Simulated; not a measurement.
Ts, 117 electrons, occupied as [Rn] 5f14 6d10 7s2 7p5 (a chosen configuration; the ground configuration is not known). All-electron calculation, scalar-relativistic Kohn-Sham, PBE, spin-polarised, spherical densities, finite nucleus; open shells are filled with parallel spins first (spin-orbit coupling, left out, can overturn this in heavy ions); Fermi nuclear charge, rms radius 6.13 fm (estimated from 0.836 A^(1/3) + 0.57 fm). Program: a radial shooting solver on a logarithmic mesh with Libxc functionals.

Local quantities along the radius. ELF = 1/(1 + alpha^2) is the electron localisation function; alpha = (tau - tau_W)/tau_unif compares the Pauli kinetic energy density with that of the uniform gas (summed over spins); s = |grad rho|/(2 (3 pi^2)^(1/3) rho^(4/3)) is the reduced gradient; -r V(r) is the screened charge that the Kohn-Sham potential of spin up presents (atomic units); 4 pi r^2 rho is in e/bohr. tau is taken from the large components.

r (bohr),ELF,alpha,s,-r V(r),4 pi r^2 rho
0.0009489,1.000,0.01642,0.9862,116.1,86.41
0.001307,0.999,0.02311,0.8858,115.7,112.0
0.0018,0.999,0.03454,0.8177,115.2,139.9
0.002458,0.997,0.05507,0.7814,114.6,165.8
0.003386,0.991,0.09794,0.7742,113.7,185.6
0.004662,0.963,0.1958,0.7941,112.5,191.8
0.00637,0.846,0.4264,0.8198,111.1,181.9
0.008772,0.533,0.9359,0.7773,109.1,162.9
0.01208,0.333,1.415,0.5534,106.6,156.6
0.0165,0.461,1.081,0.3206,103.5,183.7
0.02273,0.712,0.6353,0.3089,99.52,232.9
0.0313,0.733,0.6035,0.4265,94.58,246.9
0.04276,0.459,1.086,0.4709,88.73,209.3
0.05888,0.394,1.240,0.2344,81.63,204.6
0.08109,0.676,0.6929,0.2456,73.49,248.7
0.1108,0.544,0.9164,0.4087,64.57,211.3
0.1526,0.381,1.274,0.2050,54.76,174.5
0.2101,0.693,0.6658,0.2658,44.84,195.0
0.287,0.448,1.111,0.5050,35.51,117.6
0.3953,0.442,1.123,0.1969,26.73,83.83
0.5443,0.628,0.7694,0.3546,18.89,77.21
0.7496,0.436,1.137,0.4589,12.53,42.81
1.024,0.542,0.9184,0.4499,8.040,26.02
1.41,0.511,0.9779,0.6036,4.811,13.87
1.942,0.453,1.100,0.7062,2.781,6.428
2.653,0.557,0.8920,0.8487,1.661,3.064
3.654,0.551,0.9022,1.369,0.9940,1.134
5.032,0.252,1.724,2.813,0.5883,0.2392
6.874,0.026,6.133,7.313,0.3923,0.02467
9.467,0.000,48.09,27.89,0.1524,0.0008167

On this mesh the ELF has minima near r = 0.012, 0.050, 0.13, 0.34, 0.75, 1.9 bohr, which separate the shells, and maxima near 0.027 (0.76), 0.095 (0.68), 0.21 (0.69), 0.46 (0.63), 1.2 (0.56), 3.1 (0.59).

Timing: the run behind this took 0.4 s (wall time) on one thread (processor not recorded).
